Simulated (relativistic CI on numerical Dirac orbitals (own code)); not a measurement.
What each ingredient does to the levels of Md XL

Base calculation: Dirac-Coulomb-Breit CI, KLI orbitals optimised for each configuration, QED by a radiative potential, unscaled Slater integrals.

Configurations in the expansion (outside the closed core [Kr]): 4d10 4f14 5s2, 4d10 4f14 5s 5p, 4d10 4f14 5s 5d, 4d10 4f14 5s 5f, 4d10 4f14 5p 5d, 4d10 4f14 5s 5g, 4d10 4f13 5s2 5p, 4d10 4f13 5s2 5d, 4d10 4f14 5s 6s, 4d10 4f14 5p 5g, 4d10 4f14 5d 5f, 4d10 4f14 5s 6p, 4d10 4f13 5s2 5f, 4d10 4f14 5s 6d, 4d9 4f14 5s2 5p, 4d10 4f13 5s2 6s, 4d10 4f14 5s 6f, 4d10 4f14 5p2, 4d10 4f13 5p3, 4d10 4f13 5p2 5d, 4d10 4f14 5d2, 4d10 4f13 5p 5d2, 4d10 4f13 5d3, 4d10 4f14 5f2, 4d10 4f13 5p 5f2, 4d10 4f13 5d 5f2, 4d10 4f14 5p 5f, 4d10 4f13 5p2 5f, 4d10 4f13 5p 5d 5f, 4d10 4f14 5g2, 4d10 4f13 5p 5g2, 4d10 4f13 5d 5g2, 4d10 4f14 5d 5g, 4d10 4f13 5p 5d 5g, 4d10 4f13 5d2 5g. Double excitations out of closed p, d and f shells are left out; levels of such configurations are missing from the list, as are those of other unlisted configurations, and high levels can miss mixing partners. These lack a partner that the ground configuration has and come out too high: 4d9 4f14 5s2 5p, 4d10 4f13 5s2 6s, 4d10 4f13 5s2 5f.

Variants: (1) P86 correlation estimate; (2) configuration mixing switched off; (3) non-relativistic limit. Shifts of the energy above 4d10 4f14 5s2 1S_0, in eV, for the lowest level and the first level of each name with at least 55 % of one term (blank where a level changes its place among those of its configuration and J or its character, or is not in the variant):

```tsv
Level	Base	Δ(1)	Δ(2)	Δ(3)
4d10 4f14 5s2 1S_0	0.000	0.000	0.000	0.000
4d10 4f14 5s 5p 3P°_0	78.176	+0.253	-1.052	-15.908
4d10 4f14 5s 5p 3P°_1	84.444	+0.253	-0.745	-22.176
4d10 4f14 5p2 3P_0	176.375	+0.478	-0.588	-39.646
4d10 4f14 5s 5p 3P°_2	215.742	+0.253	-0.994	-153.474
4d10 4f14 5s 5p 1P°_1	228.079	+0.254	-0.188	-148.423
4d10 4f14 5p2 3P_1	307.925	+0.479	-0.171	-171.196
4d10 4f14 5p2 1D_2	309.289	+0.480	+1.896	
4d10 4f13 5s2 5p 3D_3	337.227	+1.284	-0.670	+213.493
4d10 4f14 5s 5d 3D_1	354.721	+0.508	-0.329	-161.418
4d10 4f14 5s 5d 3D_2	357.064	+0.648	+0.105	-163.762
4d10 4f13 5s2 5p 3G_3	357.502	+1.284	-0.673	+194.752
4d10 4f14 5s 5d 3D_3	379.545	+0.509	-0.281	-186.243
4d10 4f14 5s 5d 1D_2	385.100	+0.509	-0.380	-181.346
```

At this charge energies of transitions that change n are usually good to better than 1 %, and those within a shell (Δn = 0) to a few per cent.

Ionisation energy from the two ground configurations alone: base 1619.76 eV; P86 correlation estimate 1620.84 eV. The NIST ASD value (theoretical) is 1620 eV.

LS names give the leading component of a level, which can be under half, so a name can repeat, a term be missing and a line seem to break the LS rules.

Run times: 4 timed runs behind this took 12 to 18 s of wall time each, on one thread of Intel Xeon Platinum 8375C (Ice Lake). The hosts were shared, so the times are rough.
